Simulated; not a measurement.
Consider the atomization: `CC1=CC(C)=[O+][B-](Cl)(Cl)O1` → B• + 5 C• + 2 Cl• + 7 H• + 2 O•.

Gas-phase electronic energies from the program, PBE0-D4/def2-TZVP geometries. CCSD(T)/CBS is the MP2 limit (def2-TZVPP, def2-QZVPP) plus CCSD(T) − MP2 in def2-TZVPP, frozen cores. This one scheme is used for every species, atoms too. For atomizations the MP2-based limit and the directly extrapolated one differ by several kJ/mol either way, and by 10 to 25 for some Ge, Se and Sn compounds, so smaller differences from it don't rank the levels. Functionals use def2-TZVPP. B3LYP here is the variant with VWN-RPA as its local correlation; programs differ in this. No spin–orbit coupling; open shells (•) take unrestricted orbitals. Spin–orbit coupling would lower the free atoms: a little for B, C, Cl, O.

`CC1=CC(C)=[O+][B-](Cl)(Cl)O1`:

```xyz
17

C     0.665    2.552   -0.029
C     0.070    1.196    0.025
C     0.827    0.035   -0.019
C     0.166   -1.179   -0.133
C     0.869   -2.464   -0.362
O    -1.113   -1.261   -0.075
B    -1.946   -0.103    0.357
Cl   -2.192   -0.234    2.173
Cl   -3.485   -0.101   -0.599
O    -1.211    1.166    0.087
H     0.206    3.116   -0.844
H     1.744    2.518   -0.163
H     0.426    3.078    0.899
H     1.903    0.083   -0.078
H     1.940   -2.324   -0.496
H     0.443   -2.958   -1.238
H     0.689   -3.119    0.495
```

CCSD(T)/CBS gives +7433.9 kJ/mol.

**Question.** Another level gave +7364.1 kJ/mol. Which?
A. CAM-B3LYP-D4/def2-TZVPP
B. B3LYP/def2-TZVPP
C. revPBE/def2-TZVPP
D. r2SCAN0-D4/def2-TZVPP

**Answer.** B. B3LYP 7364.1, r2SCAN0-D4 7399.1, revPBE 7352.7, CAM-B3LYP-D4 7487.2 kJ/mol.

Largest T1 diagnostic among the species: 0.016.

In def2-TZVPP, CCSD(T) changes the Hartree–Fock value by +1796.6 kJ/mol (the triples alone add +143.8 kJ/mol) and MP2 changes it by +2026.3 kJ/mol; breaking electron pairs costs correlation energy, which Hartree–Fock lacks. Leaving LDA and LC-ωPBE aside and taking each functional with its dispersion term where it has one, the values, not all of them listed here, spread over 525.7 kJ/mol, from BHLYP-D4 to PBE-D4. LDA lies +1031.8 kJ/mol from PBE without D4, its usual overbinding.

Wall-clock times of runs on species here (17 atoms): r2SCAN0-D4/def2-TZVPP single point, 9 s; BHLYP-D4/def2-TZVPP single point, 12 s; B3LYP-D4/def2-TZVPP single point, 13 s; PBE-D4/def2-TZVPP single point, 14 s; MP2/def2-QZVPP single point, 21 s; PBE0-D4/def2-TZVP relaxation, 31 s. They ran on one NVIDIA H100 GPU, with 5 threads of AMD EPYC 7R13. The hosts and some GPUs were shared, and the program was a development build.
